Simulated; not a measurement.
C5H8Cl2PTi⁻, that is TiCpCl2(PH3) with one electron more. The state is a triplet with charge -1. Geometry r2SCAN-D4/def2-SVP, that of the neutral doublet.

| atom | x (Å) | y (Å) | z (Å) |
| --- | --- | --- | --- |
| Ti1 | 0.454 | -0.552 | 0.694 |
| C2 | -0.470 | 0.560 | -1.227 |
| C3 | -0.837 | -0.812 | -1.266 |
| C4 | 0.356 | -1.579 | -1.345 |
| C5 | 1.462 | -0.672 | -1.356 |
| C6 | 0.946 | 0.650 | -1.288 |
| H7 | -1.161 | 1.404 | -1.178 |
| H8 | -1.850 | -1.211 | -1.196 |
| H9 | 0.413 | -2.668 | -1.360 |
| H10 | 2.519 | -0.942 | -1.382 |
| H11 | 1.538 | 1.564 | -1.230 |
| Cl12 | 2.216 | 0.255 | 1.889 |
| Cl13 | -0.564 | -2.166 | 1.922 |
| P14 | -0.981 | 1.197 | 1.808 |
| H15 | -0.719 | 2.584 | 1.643 |
| H16 | -0.930 | 1.142 | 3.222 |
| H17 | -2.393 | 1.244 | 1.651 |

At PBE-D4/def2-TZVP, PBE0-D4/def2-TZVP, r2SCAN0-D4/def2-TZVP the highest occupied level of the charge -1 triplet lies above zero (up to 1.88 eV). By energy differences its removal costs 0.64 eV (vertical, to the charge 0 doublet, at PBE-D4/def2-TZVP), and other spins of that charge weren't run; self-interaction error and the lack of diffuse functions both raise the level.

(1) Estimate the α-spin orbital energies around the gap (eV) with PBE-D4/def2-TZVP, PBE0-D4/def2-TZVP, r2SCAN0-D4/def2-TZVP.

Results:

(1) 
| orbital | PBE-D4/def2-TZVP | PBE0-D4/def2-TZVP | r2SCAN0-D4/def2-TZVP |
| --- | --- | --- | --- |
| HOMO−5 | -2.64 | -3.82 | -4.01 |
| HOMO−4 | -2.53 | -3.80 | -4.00 |
| HOMO−3 | -2.20 | -3.20 | -3.30 |
| HOMO−2 | -1.81 | -2.84 | -2.98 |
| HOMO−1 | 1.35 | 0.17 | -0.06 |
| HOMO | 1.88 | 0.58 | 0.35 |
| LUMO | 2.45 | 3.70 | 3.89 |
| LUMO+1 | 3.14 | 3.94 | 4.18 |
| LUMO+2 | 3.33 | 4.24 | 4.47 |
| LUMO+3 | 3.55 | 4.35 | 4.50 |
| LUMO+4 | 3.59 | 4.77 | 5.10 |
| LUMO+5 | 4.03 | 5.23 | 5.61 |
| β HOMO | -1.73 | -2.75 | -2.89 |
| β LUMO | 2.47 | 3.63 | 3.82 |

Wall times with 17 atoms in the input: PBE-D4/def2-TZVP single point, 22 s; PBE0-D4/def2-TZVP single point, 96 s; r2SCAN0-D4/def2-TZVP single point, 4.2 min. They ran on 4 threads of Arm Neoverse V1. Launch command: `dft run in.yaml --threads 4 --pin off --events-out ev --progress --plain --max-ram 6963MiB`. The times give a sense of scale, and aren't a controlled comparison. The hosts were shared, and the program was a development build.
